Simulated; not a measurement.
Basis-set extrapolation for C$_{3}$H$_{9}$FSi (`CC[SiH](C)F`) (PBE0-D4/def2-TZVP geometry, frozen core). Multiplicity 1, RHF reference.

```csv
,def2-TZVPP,def2-QZVPP
HF,-507.408584,-507.428384
MP2 correlation,-0.907095,-0.974508
CCSD(T) correlation,-0.991747,not run
```

Energies in hartree. Use E(X) = E(∞) + A·exp(−7.88·√X) for Hartree–Fock and E(X) = E(∞) + B·X^(−2.97) for correlation, with X = 3 and 4, and add CCSD(T) minus MP2 of the smaller set to the MP2 limit.

Q: What is the CCSD(T) energy at the basis-set limit?

A: HF limit: -507.428384 + (-0.019800) × 0.13774 = -507.43111. MP2 limit: -0.974508 + (-0.067413) × 0.74074 = -1.02444. Higher-order term: -0.991747 − (-0.907095) = -0.08465. Total: -508.54020 hartree, 87.8 kcal/mol below CCSD(T)/def2-TZVPP.

Wall times of runs on this molecule (14 atoms): PBE0-D4/def2-TZVPP single point, 1.3 s; PBE0-D4/def2-TZVP vibrational analysis, 81 s. They ran on 4 threads of AMD EPYC 9R45. The hosts were shared, so the times are rough. The program was a development build.
